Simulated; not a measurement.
Species: C3H5N, charge 0, singlet. C3H5N (prop-2-yn-1-amine, SMILES C#CCN).
B3LYP-D3(BJ)/def2-TZVP minimum from the program:
```xyz
9

C      1.8866    -0.3107    -0.3396
C      0.7365    -0.3518     0.0033
C     -0.6758    -0.3557     0.3969
N     -1.4599     0.7937    -0.0632
H      2.9048    -0.2788    -0.6405
H     -0.7447    -0.4034     1.4864
H     -1.1503    -1.2661     0.0225
H     -1.4254     0.8499    -1.0751
H     -1.0483     1.6520     0.2861
```

Total energies in hartree. UHF or UKS for unpaired electrons; spin-orbit terms are left out. Cores are frozen in correlated methods. No relativity. For partners of very few electrons the exact lower level stands in for a higher one.

```tsv
species	HF/cc-pVTZ	CCSD(T)/cc-pVTZ	HF/cc-pVQZ	CCSD(T)/cc-pVQZ	CCSD(T)/cc-pVDZ	CCSDT(Q)/cc-pVDZ
1: C3H5N (prop-2-yn-1-amine, SMILES C#CCN)	-170.95076	-171.69829	-170.96258	-171.74971	-171.51906	-171.52146
2: C (triplet)	-37.69157	-37.78076	-37.69331	-37.78654	-37.76038	-37.76071
3: N (quartet)	-54.40069	-54.51471	-54.40372	-54.52482	-54.47850	-54.47866
4: H (doublet)	-0.49981	-0.49981	-0.49995	-0.49995	-0.49928	-0.49928
```

Problem. Work out the atomisation energy (electronic, to ground-state atoms) in kcal/mol: take Hartree-Fock from cc-pVQZ, extrapolate the CCSD(T) correlation energy as X^-3 (X = 3, 4), and add CCSDT(Q) - CCSD(T) in cc-pVDZ. 1 hartree = 627.51 kcal/mol.

Solution. 
Species 1: correlation (64·(-0.78713) - 27·(-0.74753))/37 = -0.81603; step -0.00240; E1 = -170.96258 + (-0.81603) + (-0.00240) = -171.78101
Species 2: correlation (64·(-0.09323) - 27·(-0.08919))/37 = -0.09618; step -0.00033; E2 = -37.69331 + (-0.09618) + (-0.00033) = -37.78982
Species 3: correlation (64·(-0.12110) - 27·(-0.11402))/37 = -0.12627; step -0.00016; E3 = -54.40372 + (-0.12627) + (-0.00016) = -54.53015
Species 4: correlation (64·(0.00000) - 27·(0.00000))/37 = 0.00000; step +0.00000; E4 = -0.49995 + (0.00000) + (+0.00000) = -0.49995
-1·E1 +3·E2 +1·E3 +5·E4 = 1.38165 hartree = 867.0 kcal/mol.
